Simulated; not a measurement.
A set of 12 reactions (group exchange), with CCSD(T)/CBS values in kJ/mol:

```csv
reaction,ΔE
`[OH][GeH2][Br]` + BH₃ → `[BH2][GeH2][Br]` + H₂O,30.0
`[SiH3][O][AlH][O][SiH3]` + CH₄ → `[CH3][AlH][O][SiH3]` + `O[SiH3]`,171.2
`[NH2][AlH][CH]=S` + `[SiH3][TeH]` → `[NH2][AlH][SiH2][TeH]` + `C=S`,-6.9
`CC[SiH2][SiH3]` + `[SiH3][GeH2][GeH2][GeH3]` → `[SiH3][SiH2][GeH2][GeH2][GeH2][SiH3]` + `CC`,-47.0
`C[SiH2]C=C(F)F` + GeH₄ → `FC(F)=[CH][GeH3]` + `C[SiH3]`,17.6
`O=[C](O)[GeH3]` + `CO[SiH3]` → `CO[SiH2][GeH3]` + `O=CO`,-33.2
`[CH3][Ge]([F])([F])[C]#N` + `CCCCSC` → `C[S][Ge]([CH3])([F])[F]` + `CCCCC#N`,-76.6
`O[SiH2][SiH](O)[SiH3]` + `CCCF` → `C[SiH](O)[SiH2]O` + `FCC[SiH3]`,-36.9
`C[SiH2]SS` + CH₃SH → `SC[SiH2]SS` + CH₄,3.8
`C[N](C)[Hf]([NH2])([OH])[Cl]` + `C#CCC` → `C#[C][Hf]([OH])([Cl])[N](C)C` + `CCN`,76.6
`O=C[SiH]([SiH3])[SiH3]` + `CBCl` → `O=CCBCl` + `[SiH3][SiH2][SiH3]`,-3.9
`[BH2][GeH2][CH]=O` + `[AlH3]` → `O=[CH][GeH2][AlH2]` + BH₃,-38.9
```

Computed with an electronic-structure code on PBE0-D4/def2-TZVP structures; ΔE is electronic, products minus reactants. CBS: MP2 limit from def2 TZ/QZ plus the TZ coupled-cluster correction, frozen cores. This one scheme is used for every species. DFT in def2-TZVPP. def2 core potentials past Kr. For Br, Ge, Hf, Te outer-core shells are correlated without core-valence functions, which leaves a few kJ/mol of doubt a bond. Scalar relativity is left out up to krypton. One conformer a species, not always the lowest.

Problem. Give the mean, mean absolute and largest difference (level minus CCSD(T)/CBS, kJ/mol) for: r2SCAN-D4, PBE0-D4, ωB97X-V, B2PLYP, PBE, r2SCAN, HF/def2-TZVPP, MP2/def2-TZVPP, CCSD/def2-TZVPP, CCSD(T)/def2-TZVPP, MP2/def2-QZVPP, HF/CBS(def2), MP2/CBS(def2), CCSD/CBS(def2). (Estimate.)

Solution. The calculation gave: 
```json
{"level": "r2SCAN-D4", "mean": "0.2", "mean absolute": "2.9", "largest": "-9.8"}
{"level": "PBE0-D4", "mean": "-2.5", "mean absolute": "5.5", "largest": "-9.9"}
{"level": "ωB97X-V", "mean": "1.5", "mean absolute": "3.0", "largest": "8.7"}
{"level": "B2PLYP", "mean": "2.4", "mean absolute": "3.3", "largest": "11.8"}
{"level": "PBE", "mean": "-1.6", "mean absolute": "6.0", "largest": "-15.7"}
{"level": "r2SCAN", "mean": "0.5", "mean absolute": "3.3", "largest": "-10.2"}
{"level": "HF/def2-TZVPP", "mean": "4.8", "mean absolute": "8.7", "largest": "23.0"}
{"level": "MP2/def2-TZVPP", "mean": "1.0", "mean absolute": "3.7", "largest": "11.2"}
{"level": "CCSD/def2-TZVPP", "mean": "1.1", "mean absolute": "2.6", "largest": "6.0"}
{"level": "CCSD(T)/def2-TZVPP", "mean": "0.6", "mean absolute": "2.2", "largest": "5.9"}
{"level": "MP2/def2-QZVPP", "mean": "0.9", "mean absolute": "3.1", "largest": "8.2"}
{"level": "HF/CBS(def2)", "mean": "5.4", "mean absolute": "9.2", "largest": "24.2"}
{"level": "MP2/CBS(def2)", "mean": "0.4", "mean absolute": "2.7", "largest": "-7.4"}
{"level": "CCSD/CBS(def2)", "mean": "0.5", "mean absolute": "1.2", "largest": "2.8"}
```

The largest T1 diagnostic in the set is 0.016, for `C=S` (customary mark 0.02).

CCSD(T)/CBS is a level of theory with its own doubt, and the functionals carry their triple-zeta basis error, so these figures describe this set and don't rank the functionals.

Wall times of runs on species here (3 to 20 atoms): PBE0-D4/def2-TZVPP single point (46 runs), 0.2 to 8 s each on 2 to 6 threads, plus one NVIDIA H100 GPU for 7 of the runs; r2SCAN-D4/def2-TZVPP single point (46 runs), 0.45 to 9.5 s each on 2 to 6 threads, plus one NVIDIA H100 GPU for 7 of the runs; CCSD(T)/def2-QZVPP single point (9 runs), 1.4 s to 8 min each on 2 to 4 threads; MP2/def2-QZVPP single point (36 runs), 3.8 to 48 s each on 2 to 6 threads, plus one NVIDIA H100 GPU for 7 of the runs; CCSD(T)/def2-TZVPP single point (46 runs), 0.3 s to 9.4 min each on 2 to 6 threads, plus one NVIDIA H100 GPU for 7 of the runs; PBE0-D4/def2-TZVP vibrational analysis (37 runs), 0.8 s to 3.7 min each on 2 to 4 threads, plus one NVIDIA H100 GPU for 5 of the runs. They ran on various AMD EPYC, Arm Neoverse and Intel Xeon processors (where recorded). Some hosts and some GPUs were shared, so the times are rough. The program was a development build.
